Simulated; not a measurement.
# Nudged elastic band run: F4H4NW

input.yaml

```yaml
crystal:
  periodic: [false, false, false]
  atoms:
    - { symbol: W, position_ang: [-0.030958, 0.334304, 0.570988] }
    - { symbol: H, position_ang: [0.591496, -1.553021, 0.912727] }
    - { symbol: F, position_ang: [1.856565, 0.620636, 0.332039] }
    - { symbol: F, position_ang: [-0.200744, 2.20014, 0.631148] }
    - { symbol: F, position_ang: [-1.922381, 0.282579, 0.238798] }
    - { symbol: H, position_ang: [-0.225919, -1.636912, 0.924457] }
    - { symbol: F, position_ang: [0.056186, -0.508882, -1.112316] }
    - { symbol: "N", position_ang: [-0.052918, 0.115985, 2.50299] }
    - { symbol: H, position_ang: [-0.033103, -0.707914, 3.109446] }
    - { symbol: H, position_ang: [-0.038224, 0.983087, 3.059721] }
magnetization:
  spin_polarized: true
  initial_magnetization: 1
basis:
  gaussian: { orbitals: def2-SVP }
hamiltonian:
  xc: pbe
neb:
  order_check: false
  images: 9
  f_tol: 0.05
  max_iterations: 56
  final_atoms:
    - { symbol: W, position_ang: [-0.10785756, 0.20480947, 0.15766952] }
    - { symbol: H, position_ang: [1.02228628, -0.64062519, 2.585608] }
    - { symbol: F, position_ang: [1.80803281, 0.28805485, 0.06126469] }
    - { symbol: F, position_ang: [-0.04871699, 1.91590003, 1.00613322] }
    - { symbol: F, position_ang: [-2.00715092, 0.23592134, 0.4329005] }
    - { symbol: H, position_ang: [-0.03849852, -1.46672831, 0.54393574] }
    - { symbol: F, position_ang: [-0.27920056, -0.27365609, -1.63139702] }
    - { symbol: "N", position_ang: [0.13571752, -0.15825267, 2.37898604] }
    - { symbol: H, position_ang: [-0.62837186, -0.72837711, 2.76862874] }
    - { symbol: H, position_ang: [0.1437598, 0.7529557, 2.86626858] }
  initial_path:
    images:
      - { positions_ang: [[-0.030958, 0.334304, 0.570988], [0.591496, -1.553021, 0.912727], [1.856565, 0.620636, 0.332039], [-0.200744, 2.20014, 0.631148], [-1.922381, 0.282579, 0.238798], [-0.225919, -1.636912, 0.924457], [0.056186, -0.508882, -1.112316], [-0.052918, 0.115985, 2.50299], [-0.033103, -0.707914, 3.109446], [-0.038224, 0.983087, 3.059721]] }
      - { positions_ang: [[-0.02752604, 0.26910213, 0.45679426], [0.47573833, -1.24366281, 1.12413908], [1.8507968, 0.53323589, 0.26093762], [-0.19838422, 2.13009523, 0.50810958], [-1.90896887, 0.19265398, 0.19573969], [-0.15092697, -1.65031271, 0.7366061], [0.03721091, -0.40271867, -1.25980539], [-0.03613318, 0.08953654, 2.66831747], [-0.10297325, -0.73356653, 3.25939829], [0.06116649, 0.94563894, 3.2197613]] }
      - { positions_ang: [[-0.02409407, 0.20390027, 0.34260051], [0.35998066, -0.93430462, 1.33555117], [1.84502861, 0.44583577, 0.18983624], [-0.19602445, 2.06005045, 0.38507117], [-1.89555675, 0.10272897, 0.15268138], [-0.07593494, -1.66371342, 0.54875521], [0.01823583, -0.29655534, -1.40729479], [-0.01934836, 0.06308808, 2.83364494], [-0.1728435, -0.75921905, 3.40935057], [0.16055698, 0.90819088, 3.37980159]] }
      - { positions_ang: [[-0.02066211, 0.1386984, 0.22840677], [0.24422299, -0.62494644, 1.54696325], [1.83926041, 0.35843566, 0.11873487], [-0.19366467, 1.99000568, 0.26203275], [-1.88214462, 0.01280395, 0.10962308], [-0.00094291, -1.67711412, 0.36090431], [-0.00073926, -0.19039201, -1.55478418], [-0.00256355, 0.03663963, 2.9989724], [-0.24271375, -0.78487158, 3.55930286], [0.25994747, 0.87074283, 3.53984189]] }
      - { positions_ang: [[-0.01723014, 0.07349654, 0.11421303], [0.12846532, -0.31558825, 1.75837533], [1.83349221, 0.27103554, 0.04763349], [-0.1913049, 1.9199609, 0.13899434], [-1.86873249, -0.07712106, 0.06656477], [0.07404912, -1.69051483, 0.17305342], [-0.01971435, -0.08422868, -1.70227357], [0.01422127, 0.01019117, 3.16429987], [-0.312584, -0.8105241, 3.70925515], [0.35933795, 0.83329477, 3.69988218]] }
      - { positions_ang: [[-0.01379818, 0.00829467, 1.929e-05], [0.01270765, -0.00623006, 1.96978741], [1.82772401, 0.18363543, -0.02346789], [-0.18894512, 1.84991613, 0.01595592], [-1.85532036, -0.16704608, 0.02350646], [0.14904115, -1.70391554, -0.01479748], [-0.03868943, 0.02193465, -1.84976296], [0.03100609, -0.01625729, 3.32962734], [-0.38245425, -0.83617663, 3.85920744], [0.45872844, 0.79584671, 3.85992248]] }
      - { positions_ang: [[-0.03261005, 0.04759763, 0.03154933], [0.21462338, -0.13310909, 2.09295153], [1.82378577, 0.20451931, -0.00652137], [-0.16089949, 1.86311291, 0.21399138], [-1.88568648, -0.0864526, 0.10538527], [0.11153321, -1.65647809, 0.09694917], [-0.08679166, -0.03718349, -1.80608978], [0.05194837, -0.04465637, 3.13949908], [-0.43163777, -0.81461672, 3.6410917], [0.39573471, 0.78726851, 3.6611917]] }
      - { positions_ang: [[-0.05142193, 0.08690059, 0.06307938], [0.4165391, -0.25998811, 2.21611565], [1.81984753, 0.22540319, 0.01042514], [-0.13285387, 1.87630969, 0.41202684], [-1.91605259, -0.00585911, 0.18726408], [0.07402528, -1.60904065, 0.20869581], [-0.13489388, -0.09630164, -1.76241659], [0.07289066, -0.07305544, 2.94937082], [-0.48082129, -0.79305682, 3.42297596], [0.33274098, 0.7786903, 3.46246092]] }
      - { positions_ang: [[-0.07023381, 0.12620355, 0.09460943], [0.61845483, -0.38686714, 2.33927977], [1.81590929, 0.24628708, 0.02737166], [-0.10480824, 1.88950647, 0.6100623], [-1.9464187, 0.07473437, 0.26914288], [0.03651735, -1.5616032, 0.32044245], [-0.18299611, -0.15541979, -1.7187434], [0.09383295, -0.10145452, 2.75924256], [-0.53000482, -0.77149692, 3.20486022], [0.26974726, 0.7701121, 3.26373014]] }
      - { positions_ang: [[-0.08904568, 0.16550651, 0.12613947], [0.82037055, -0.51374617, 2.46244388], [1.81197105, 0.26717096, 0.04431817], [-0.07676261, 1.90270325, 0.80809776], [-1.97678481, 0.15532785, 0.35102169], [-0.00099059, -1.51416576, 0.4321891], [-0.23109834, -0.21453794, -1.67507021], [0.11477524, -0.1298536, 2.5691143], [-0.57918834, -0.74993701, 2.98674448], [0.20675353, 0.7615339, 3.06499936]] }
      - { positions_ang: [[-0.10785756, 0.20480947, 0.15766952], [1.02228628, -0.64062519, 2.585608], [1.80803281, 0.28805485, 0.06126469], [-0.04871699, 1.91590003, 1.00613322], [-2.00715092, 0.23592134, 0.4329005], [-0.03849852, -1.46672831, 0.54393574], [-0.27920056, -0.27365609, -1.63139702], [0.13571752, -0.15825267, 2.37898604], [-0.62837186, -0.72837711, 2.76862874], [0.1437598, 0.7529557, 2.86626858]] }
```

Launched with:

```bash
$ dft run input.yaml --threads 4 --pin off --max-ram 5120MiB --backend cpu --events-out ev --progress --plain --runs-dir out
```

Output, in part (warnings, iteration lines):

```
NEB end point (image 0): max|allowed force component| = 2.914e-2 eV/Å (the criterion of neb.relax_end_points is 1.000e-2)
NEB end point (image 10): max|allowed force component| = 1.139e-2 eV/Å (the criterion of neb.relax_end_points is 1.000e-2)
NEB iter   1: max|band force component| = 2.612e1 eV/Å  barrier→ = 4.2150 eV  barrier← = 5.1414 eV  Δτ_max = 0.2000 Å  (1924 SCF iters)
NEB iter   2: max|band force component| = 3.197e0 eV/Å  barrier→ = 2.5063 eV  barrier← = 3.4327 eV  Δτ_max = 0.2000 Å  (478 SCF iters)
NEB iter   3: max|band force component| = 1.004e1 eV/Å  barrier→ = 2.0070 eV  barrier← = 2.9334 eV  Δτ_max = 0.1026 Å  (463 SCF iters)
NEB iter   4: max|band force component| = 1.929e0 eV/Å  barrier→ = 1.3628 eV  barrier← = 2.2892 eV  Δτ_max = 0.2000 Å  (457 SCF iters)
NEB iter   5: max|band force component| = 1.905e0 eV/Å  barrier→ = 1.1118 eV  barrier← = 2.0382 eV  Δτ_max = 0.1003 Å  (454 SCF iters)
NEB iter   6: max|band force component| = 1.614e0 eV/Å  barrier→ = 0.9147 eV  barrier← = 1.8411 eV  Δτ_max = 0.1021 Å  (402 SCF iters)
NEB iter   7: max|band force component| = 1.404e0 eV/Å  barrier→ = 0.7312 eV  barrier← = 1.6576 eV  Δτ_max = 0.1004 Å  (391 SCF iters)
NEB iter   8: max|band force component| = 1.642e0 eV/Å  barrier→ = 0.6235 eV  barrier← = 1.5499 eV  Δτ_max = 0.2000 Å  (375 SCF iters)
NEB iter   9: max|band force component| = 1.785e0 eV/Å  barrier→ = 0.5924 eV  barrier← = 1.5188 eV  Δτ_max = 0.2000 Å  (436 SCF iters)
NEB iter  10: max|band force component| = 2.541e0 eV/Å  barrier→ = 1.0399 eV  barrier← = 1.9663 eV  Δτ_max = 0.2000 Å  (427 SCF iters)
NEB iter  11: max|band force component| = 2.532e0 eV/Å  barrier→ = 0.7974 eV  barrier← = 1.7238 eV  Δτ_max = 0.1984 Å  (451 SCF iters)
NEB iter  12: max|band force component| = 1.918e0 eV/Å  barrier→ = 0.1740 eV  barrier← = 1.1004 eV  Δτ_max = 0.2000 Å  (421 SCF iters)
NEB iter  13: max|band force component| = 1.813e0 eV/Å  barrier→ = 0.4741 eV  barrier← = 1.4005 eV  Δτ_max = 0.1985 Å  (411 SCF iters)
NEB iter  14: max|band force component| = 2.287e0 eV/Å  barrier→ = 1.0307 eV  barrier← = 1.9571 eV  Δτ_max = 0.1022 Å  (424 SCF iters)
NEB iter  15: max|band force component| = 2.151e0 eV/Å  barrier→ = 0.9530 eV  barrier← = 1.8794 eV  Δτ_max = 0.1022 Å  (406 SCF iters)
NEB iter  16: max|band force component| = 2.000e0 eV/Å  barrier→ = 0.6247 eV  barrier← = 1.5511 eV  Δτ_max = 0.1003 Å  (382 SCF iters)
NEB iter  17: max|band force component| = 1.708e0 eV/Å  barrier→ = 0.2668 eV  barrier← = 1.1932 eV  Δτ_max = 0.1030 Å  (390 SCF iters)
NEB iter  18: max|band force component| = 1.510e0 eV/Å  barrier→ = 0.3587 eV  barrier← = 1.2851 eV  Δτ_max = 0.1024 Å  (380 SCF iters)
NEB iter  19: max|band force component| = 7.146e-1 eV/Å  barrier→ = 0.5038 eV  barrier← = 1.4302 eV  Δτ_max = 0.2000 Å  (366 SCF iters)
NEB iter  20: max|band force component| = 1.994e0 eV/Å  barrier→ = 0.6506 eV  barrier← = 1.5770 eV  Δτ_max = 0.1028 Å  (395 SCF iters)
NEB iter  21: max|band force component| = 1.687e0 eV/Å  barrier→ = 0.4566 eV  barrier← = 1.3830 eV  Δτ_max = 0.1003 Å  (394 SCF iters)
NEB iter  22: max|band force component| = 9.150e-1 eV/Å  barrier→ = 0.1400 eV  barrier← = 1.0664 eV  Δτ_max = 0.2000 Å  (385 SCF iters)
NEB iter  23: max|band force component| = 1.837e0 eV/Å  barrier→ = 0.2019 eV  barrier← = 1.1283 eV  Δτ_max = 0.1021 Å  (371 SCF iters)
NEB iter  24: max|band force component| = 1.140e0 eV/Å  barrier→ = 0.3944 eV  barrier← = 1.3208 eV  Δτ_max = 0.1025 Å  (362 SCF iters)
NEB iter  25: max|band force component| = 8.752e-1 eV/Å  barrier→ = 0.4792 eV  barrier← = 1.4056 eV  Δτ_max = 0.1017 Å  (356 SCF iters)
NEB iter  26: max|band force component| = 1.133e0 eV/Å  barrier→ = 0.5764 eV  barrier← = 1.5028 eV  Δτ_max = 0.0506 Å  (349 SCF iters)
NEB iter  27: max|band force component| = 9.071e-1 eV/Å  barrier→ = 0.4745 eV  barrier← = 1.4009 eV  Δτ_max = 0.0504 Å  (342 SCF iters)
NEB iter  28: max|band force component| = 7.394e-1 eV/Å  barrier→ = 0.3470 eV  barrier← = 1.2734 eV  Δτ_max = 0.1002 Å  (343 SCF iters)
NEB iter  29: max|band force component| = 8.463e-1 eV/Å  barrier→ = 0.2038 eV  barrier← = 1.1302 eV  Δτ_max = 0.0502 Å  (344 SCF iters)
NEB iter  30: max|band force component| = 7.155e-1 eV/Å  barrier→ = 0.0920 eV  barrier← = 1.0184 eV  Δτ_max = 0.0502 Å  (335 SCF iters)
NEB iter  31: max|band force component| = 5.758e-1 eV/Å  barrier→ = 0.0041 eV  barrier← = 0.9305 eV  Δτ_max = 0.1016 Å  (328 SCF iters)
NEB iter  32: max|band force component| = 6.508e-1 eV/Å  barrier→ = 0.0000 eV  barrier← = 0.9264 eV  Δτ_max = 0.0505 Å  (344 SCF iters)
NEB iter  33: max|band force component| = 5.032e-1 eV/Å  barrier→ = 0.0196 eV  barrier← = 0.9460 eV  Δτ_max = 0.0502 Å  (333 SCF iters)
NEB iter  34: max|band force component| = 8.165e-1 eV/Å  barrier→ = 0.1249 eV  barrier← = 1.0513 eV  CI = image 7  Δτ_max = 0.0505 Å  (335 SCF iters)
NEB iter  35: max|band force component| = 7.544e-1 eV/Å  barrier→ = 0.1793 eV  barrier← = 1.1057 eV  CI = image 7  Δτ_max = 0.1002 Å  (333 SCF iters)
NEB iter  36: max|band force component| = 6.082e-1 eV/Å  barrier→ = 0.2280 eV  barrier← = 1.1544 eV  CI = image 7  Δτ_max = 0.1996 Å  (342 SCF iters)
NEB iter  37: max|band force component| = 7.311e-1 eV/Å  barrier→ = 0.2679 eV  barrier← = 1.1943 eV  CI = image 7  Δτ_max = 0.1000 Å  (354 SCF iters)
NEB iter  38: max|band force component| = 7.228e-1 eV/Å  barrier→ = 0.2407 eV  barrier← = 1.1671 eV  CI = image 7  Δτ_max = 0.0994 Å  (345 SCF iters)
NEB iter  39: max|band force component| = 6.998e-1 eV/Å  barrier→ = 0.2505 eV  barrier← = 1.1769 eV  CI = image 7  Δτ_max = 0.1958 Å  (337 SCF iters)
NEB iter  40: max|band force component| = 6.637e-1 eV/Å  barrier→ = 0.2912 eV  barrier← = 1.2176 eV  CI = image 7  Δτ_max = 0.1928 Å  (348 SCF iters)
NEB iter  41: max|band force component| = 7.669e-1 eV/Å  barrier→ = 0.5400 eV  barrier← = 1.4664 eV  CI = image 7  Δτ_max = 0.1012 Å  (341 SCF iters)
NEB iter  42: max|band force component| = 6.933e-1 eV/Å  barrier→ = 0.4609 eV  barrier← = 1.3873 eV  CI = image 7  Δτ_max = 0.2000 Å  (333 SCF iters)
NEB iter  43: max|band force component| = 2.288e-1 eV/Å  barrier→ = 0.3577 eV  barrier← = 1.2841 eV  CI = image 7  Δτ_max = 0.2000 Å  (344 SCF iters)
NEB iter  44: max|band force component| = 4.932e-1 eV/Å  barrier→ = 0.3498 eV  barrier← = 1.2762 eV  CI = image 7  Δτ_max = 0.1004 Å  (354 SCF iters)
NEB iter  45: max|band force component| = 1.919e-1 eV/Å  barrier→ = 0.3474 eV  barrier← = 1.2738 eV  CI = image 7  Δτ_max = 0.2000 Å  (345 SCF iters)
NEB iter  46: max|band force component| = 1.009e0 eV/Å  barrier→ = 0.3467 eV  barrier← = 1.2731 eV  CI = image 7  Δτ_max = 0.1004 Å  (332 SCF iters)
NEB iter  47: max|band force component| = 1.932e-1 eV/Å  barrier→ = 0.3467 eV  barrier← = 1.2731 eV  CI = image 7  Δτ_max = 0.2000 Å  (327 SCF iters)
NEB iter  48: max|band force component| = 1.734e-1 eV/Å  barrier→ = 0.3466 eV  barrier← = 1.2730 eV  CI = image 7  Δτ_max = 0.2000 Å  (332 SCF iters)
NEB iter  49: max|band force component| = 1.193e0 eV/Å  barrier→ = 0.3466 eV  barrier← = 1.2730 eV  CI = image 7  Δτ_max = 0.1017 Å  (325 SCF iters)
NEB iter  50: max|band force component| = 8.583e-2 eV/Å  barrier→ = 0.3466 eV  barrier← = 1.2730 eV  CI = image 7  Δτ_max = 0.2000 Å  (310 SCF iters)
NEB iter  51: max|band force component| = 1.696e-1 eV/Å  barrier→ = 0.3466 eV  barrier← = 1.2730 eV  CI = image 7  Δτ_max = 0.1011 Å  (309 SCF iters)
NEB iter  52: max|band force component| = 2.315e-1 eV/Å  barrier→ = 0.3466 eV  barrier← = 1.2730 eV  CI = image 7  Δτ_max = 0.0507 Å  (301 SCF iters)
NEB iter  53: max|band force component| = 2.025e-1 eV/Å  barrier→ = 0.3466 eV  barrier← = 1.2730 eV  CI = image 7  Δτ_max = 0.0508 Å  (290 SCF iters)
NEB iter  54: max|band force component| = 9.521e-2 eV/Å  barrier→ = 0.3466 eV  barrier← = 1.2730 eV  CI = image 7  Δτ_max = 0.1027 Å  (286 SCF iters)
NEB iter  55: max|band force component| = 5.209e-2 eV/Å  barrier→ = 0.3466 eV  barrier← = 1.2730 eV  CI = image 7  Δτ_max = 0.1010 Å  (291 SCF iters)
NEB iter  56: max|band force component| = 5.551e-2 eV/Å  barrier→ = 0.3466 eV  barrier← = 1.2730 eV  CI = image 7  Δτ_max = 0.0505 Å  (284 SCF iters)
Error: NEB band did not converge after 56 iterations: max|band force component| = 5.55e-2 eV/Å (threshold 5.0e-2); raise `neb.max_iterations` in a new run, which can start from the last band evaluated (`neb.initial_path`, with `crystal.atoms` and `neb.final_atoms` set to its first and last images), …
```

The run ended unconverged. The band didn't meet its force threshold, so its energies are provisional: the largest band force was still 0.06 eV/Å, and over the last iterations the top stayed at 0.35 eV. Neighbouring images lie up to 2.2 Å apart, so the band is torn or far too coarse. Inner images lie below an end point, which means an intermediate or an end that isn't the lowest structure nearby.

Final band (atoms are numbered from 1 in the order of the input):

| image | path coordinate (Å) | energy (kJ/mol) | W1–H2 (Å) | H2–H6 (Å) | H2–N8 (Å) |
| --- | --- | --- | --- | --- | --- |
| 0 | 0.00 | 0.0 | 2.02 | 0.82 | 2.39 |
| 1 | 2.19 | -69.3 | 3.68 | 0.77 | 3.00 |
| 2 | 4.38 | -76.7 | 5.08 | 0.77 | 4.80 |
| 3 | 6.57 | -74.5 | 4.95 | 0.77 | 5.02 |
| 4 | 8.77 | -74.2 | 5.30 | 0.77 | 5.28 |
| 5 | 10.96 | -76.3 | 4.48 | 0.77 | 4.54 |
| 6 | 13.15 | -74.8 | 3.47 | 0.77 | 2.80 |
| 7 | 15.34 | 33.4 | 1.96 | 1.05 | 1.35 |
| 8 | 16.45 | -34.5 | 2.48 | 1.70 | 1.03 |
| 9 | 17.55 | -86.7 | 2.83 | 2.17 | 1.03 |
| 10 | 18.65 | -89.4 | 2.81 | 2.44 | 1.03 |

The run took 25 min on 4 threads of Arm Neoverse V1 (shared host), peak memory 0.34 GiB.
